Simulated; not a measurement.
Geometry (Å), basis def2-TZVPD:
```xyz
2

In     0.00000     0.00000    -0.30797
F      0.00000     0.00000     1.67675
```

Output of a run of the program:

```
Functional definition: wB97M-V
integrals: 0.04 GiB planned
675 factors; their error is unknown
integrals: 0.07 GiB planned
184 factors; integrals over basis functions are off by at most 1.5e-4 eV
mean field: 0.48 GiB planned
mean field evaluation 1: about -7863.6234 eV, gradient 7.6e1 eV
mean field evaluation 2: about -7626.7348 eV, gradient 1.8e2 eV
mean field evaluation 4: about -7881.2255 eV, gradient 5.9e0 eV
mean field evaluation 8: about -7881.5394 eV, gradient 2.6e-1 eV
mean field evaluation 16: about -7881.5699 eV, gradient 1.2e-3 eV
mean field -7881.56985708 eV, -289.6423499277 hartree, gradient 2.3e-5 eV, S^2 0.759929; 0 other end points of the search recorded, 0 dependent functions left out
reference -7881.56989940 eV, -289.6423514829 hartree; 15, 14 occupied and 81, 82 virtual orbitals, 675 factors
Total energy: -7881.56989940 eV, -289.6423514829 hartree
```

### Question
Write an input that produces this run.

### Answer
Several could match; the one computed here: 
Input:
```yaml
crystal:
  periodic: [false, false, false]
  atoms:
    - {symbol: In, position_ang: [-0.00000000, -0.00000000, -0.30797384]}
    - {symbol: F, position_ang: [0.00000000, 0.00000000, 1.67674645]}
basis:
  gaussian:
    orbitals: def2-TZVPD
hamiltonian:
  xc: {name: wB97M-V}
total_charge: 1
magnetization: {spin_polarized: true, initial_magnetization: 1}
```

This state (charge 1, doublet) is run at the relaxed geometry of the species with charge 0 and multiplicity 3.
